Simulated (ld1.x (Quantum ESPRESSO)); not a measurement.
## Plane-wave convergence, PAW potential for germanium

germanium (Ge), PAW, made with ld1.x (Quantum ESPRESSO) 7.5 (PBE, scalar-relativistic). Core [Ar] 3d10, reference 4s1 4p3. Waves: 4s (bound): rcut 1.10, rcutus 1.50 bohr; 4s channel at 3.7 Ry: rcut 1.10, rcutus 1.50 bohr; 4p (bound): rcut 1.90, rcutus 2.40 bohr; 4p channel at 0.25 Ry: rcut 1.90, rcutus 2.40 bohr. Local part: all-electron potential smoothed inside 1.75 bohr (lloc = -1). Core correction: a·sin(br)/r model core inside 1.40 bohr. Augmentation charge: PSQ, inside the norm-conserving radii.

The pseudo-atom Hamiltonian at the reference potential is diagonalised in spherical Bessel functions j_l(qr) that vanish at 20 bohr, with q² up to the cutoff. All-electron valence levels (Ry): 4s -0.9325, 4p -0.3368.

Question: How do the lowest levels (Ry) of each channel move with the cutoff, and are there ghosts?

Answer:

```csv
cutoff (Ry),s #1,s #2,p #1,p #2,Σ f·Δε (mRy)
8,-0.8919,-0.0351,-0.3343,0.0224,48.3
10,-0.9103,-0.0367,-0.3361,0.0222,24.5
12,-0.9222,-0.0378,-0.3367,0.0222,10.8
18,-0.9317,-0.0388,-0.3368,0.0222,0.8
21,-0.9321,-0.0388,-0.3368,0.0222,0.5
25,-0.9321,-0.0388,-0.3368,0.0222,0.5
400,-0.9325,-0.0389,-0.3369,0.0222,0.0
```

Result: no extra level below or beside the all-electron valence levels (s, p tested); 10 mRy is reached at 15 Ry and 1 mRy at 18 Ry.

Test run stopped at test 1 of 7 (negative rho).

Time and hardware: the calculation behind this took 0.67 s on one thread (processor not recorded).
